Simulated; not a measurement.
Input:
A basis named .json is the Basis Set Exchange file of that set.

Input:
```yaml
crystal:
  periodic: [false, false, false]
  atoms:
    - {symbol: Nb, position_ang: [-0.09995977, 0.06261647, 0.10353351]}
    - {symbol: O, position_ang: [-1.17546047, -1.25676032, -0.34728784]}
    - {symbol: O, position_ang: [-0.21364113, 1.40606345, -1.02912861]}
    - {symbol: F, position_ang: [1.69012927, -0.41796668, 0.75182862]}
basis:
  gaussian:
    orbitals: def2-QZVPP.json
hamiltonian:
  xc: pbe
total_charge: -1
magnetization: {spin_polarized: true, initial_magnetization: 1}
correlation: {method: rpa, electrons: outside_noble_gas}
```

Q: Which total energy does the run end on?

A: -307.26017 Eh (RPA@PBE/def2-QZVPP). The basis has 252 functions.

The spin state was set by rule; other spins were not relaxed.
